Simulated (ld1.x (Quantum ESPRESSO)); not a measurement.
## Building the ultrasoft potential for Ru (PBE, scalar-relativistic).

ld1.x (Quantum ESPRESSO) 7.5 was run on this input:

```
&input
   title='Ru', zed=44., rel=1, dft='PBE', iswitch=3,
   config='[Kr] 4d7 4f-2 5s1 5p0',
   nld=4, rlderiv=5.00, eminld=-2.0, emaxld=5.0, deld=0.02
 /
 &inputp
   pseudotype=3, tm=.true., lloc=-1, rcloc=1.45,
   nlcc=.true., rcore=1.65,
   file_pseudopw='Ru.UPF', file_wfcaegen='ae.wfc', file_wfcncgen='nc.wfc', file_beta='beta', file_chi='chi', file_wfcusgen='us.wfc'
 /
8
5S  1  0   1.00   0.00  1.90  2.40  0.0
5S  1  0   0.00   1.20  1.90  2.40  0.0
5P  2  1   0.00   0.00  3.80  4.25  0.0
5P  2  1   0.00   2.10  3.80  4.25  0.0
4D  3  2   7.00   0.00  1.75  1.95  0.0
4D  3  2   0.00   1.55  1.75  1.95  0.0
4F  4  3  -2.00   0.05  4.20  4.60  0.0
4F  4  3  -2.00   1.65  4.20  4.60  0.0
 &test
   configts(1)='4d7 5s1 5p0'
 /
```

Command:

```bash
ld1.x < Ru.in > Ru.out
```

Output (shortened: banner, matrices, multipoles, cross overlaps and the repeated all-electron block are left out):

```
[... start of the log left out ...]
      Wfc-us  5P rcutus= 4.224  Estimated cut-off energy=     4.23 Ry

      Wfc   5P  rcut= 3.822  Using Troullier-Martins method
      Wfc-us  5P rcutus= 4.224  Estimated cut-off energy=     4.62 Ry

      Wfc   4D  rcut= 1.761  Using Troullier-Martins method
      Wfc-us  4D rcutus= 1.946  Estimated cut-off energy=    30.54 Ry

      Wfc   4D  rcut= 1.761  Using Troullier-Martins method
      Wfc-us  4D rcutus= 1.946  Estimated cut-off energy=    50.56 Ry

      Wfc   4F  rcut= 4.224  Using Troullier-Martins method
      Wfc-us  4F rcutus= 4.553  Estimated cut-off energy=     6.67 Ry

      Wfc   4F  rcut= 4.224  Using Troullier-Martins method
      Wfc-us  4F rcutus= 4.553  Estimated cut-off energy=    11.80 Ry

       Warning: n=1, l=0 expected 0 nodes, found 1
       Setting wfc to zero for this iteration
       (This warning will only be printed once per wavefunction)

       Zero norm: self consistency problem; state:  2 (l=  0, j=0.0)

     ------------------- End of pseudopotential generation -------------------

     Computing logarithmic derivative in   5.00071
       Zero norm: self consistency problem; state:  2 (l=  0, j=0.0)
       Zero norm: self consistency problem; state:  2 (l=  0, j=0.0)
       Zero norm: self consistency problem; state:  2 (l=  0, j=0.0)

 %%%%%%%%%%%%%%%%%%%%%%%%%%%%%%%%%%%%%%%%%%%%%%%%%%%%%%%%%%%%%%%%%%%%%%%%%%%%%%
     Error in routine chargeps (1):
     negative rho
 %%%%%%%%%%%%%%%%%%%%%%%%%%%%%%%%%%%%%%%%%%%%%%%%%%%%%%%%%%%%%%%%%%%%%%%%%%%%%%

     stopping ...
```

The run stopped because the pseudo-density turned negative during the self-consistent test, most likely because a state had been found with a wrong node count and its wave set to zero before.

The run took about 0.92 s on one core of a shared server CPU.
